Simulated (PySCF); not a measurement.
SMILES C[CH]CCO (C4H9O), doublet (PBE0/def2-SVP optimised geometry):

```
14

C      1.822     0.817    -0.613
C      0.955    -0.160    -1.319
C     -0.531    -0.106    -1.248
C     -1.128    -0.775     0.000
O     -2.529    -0.775     0.000
H      1.385     1.830    -0.622
H      1.976     0.556     0.455
H      2.826     0.876    -1.062
H      1.418    -1.064    -1.730
H     -0.868     0.949    -1.262
H     -0.985    -0.596    -2.125
H     -0.714    -0.295     0.911
H     -0.816    -1.830     0.032
H     -2.826     0.141     0.000
```

Level of theory: unrestricted PBE0/def2-TZVP (PySCF 2.14.0).

Problem. What are the frontier orbital energies (α orbitals alone; a β orbital can be the lowest empty one) and the dipole moment?

Solution. HOMO-2 -9.17 eV, HOMO-1 -8.03 eV, HOMO -5.54 eV, LUMO 1.05 eV, LUMO+1 1.47 eV; dipole moment 1.62 D.

On the same geometry unrestricted PBE/def2-TZVP (PySCF) gives HOMO-2 -7.67 eV, HOMO-1 -6.36 eV, HOMO -4.18 eV, LUMO 0.19 eV, LUMO+1 0.64 eV; dipole moment 1.52 D.

Meta-Löwdin charges at PBE0/def2-TZVP: C1 -0.34, C2 -0.12, C3 -0.22, C4 0.01, O5 -0.53, H6 0.11, H7 0.12, H8 0.12, H9 0.11, H10 0.10, H11 0.12, H12 0.09, H13 0.11, H14 0.34.
